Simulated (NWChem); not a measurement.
```json
[
 {"": "A", "SMILES": "[SnH][F]", "formula": "SnHF, singlet", "geometry optimised at": "PBE0/def2-SVP"},
 {"": "B", "SMILES": "CB(C)S", "formula": "C2H7BS", "geometry optimised at": "PBE0/def2-SVP"},
 {"": "C", "SMILES": "[OH][Pb][I]", "formula": "PbHOI, singlet", "geometry optimised at": "PBE0/def2-SVP"},
 {"": "D", "SMILES": "[F][Ta](=[NH])([F])[F]", "formula": "TaNHF3", "geometry optimised at": "PBE-D3(BJ)/def2-SVP"}
]
```

### Question
Rank by dipole moment, lowest first, as NWChem gives it at TPSSh/def2-SVP; def2 core potentials past Kr. Flexible species stand in one conformer each, which need not be the lowest.

### Answer
D (0.70 D), B (1.20 D), A (2.55 D), C (5.04 D)
